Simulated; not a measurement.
Species: CH3BFO, net charge 0, doublet state. It need not be the lowest isomer of its formula. 
Coordinates optimised at B3LYP-D3(BJ)/def2-TZVP:
SMILES: CO[B]F
```xyz
7

B      0.8706     0.0741    -0.5469
F      1.3337     0.5754     0.5946
O     -0.3754    -0.3452    -0.7356
C     -1.3966    -0.3106     0.2827
H     -1.0102     0.1009     1.2143
H     -2.2165     0.3038    -0.0847
H     -1.7469    -1.3288     0.4416
```
Charge 0, spin multiplicity 2.

Computed values are from the program. Correlated levels leave the core frozen unless marked. UHF or UKS for open shells. Spin-orbit coupling is left out. No relativistic terms. Basis-set limits of correlation are two-point, X^-3; Hartree-Fock from the larger set.

### Question
What is the total energy at CCSD(T)/CBS(cc-pVTZ,cc-pVQZ)?

### Answer
-239.6222 Eh.

### Question
What is the dipole moment at CCSD(T)/aug-cc-pVDZ?

### Answer
2.18 D.

### Question
What is the atomisation energy De at CCSD(T)/CBS(cc-pVTZ,cc-pVQZ)?

### Answer
2785.0 kJ/mol.

### Question
What is the T1 diagnostic at CCSD/cc-pVQZ?

### Answer
0.014.
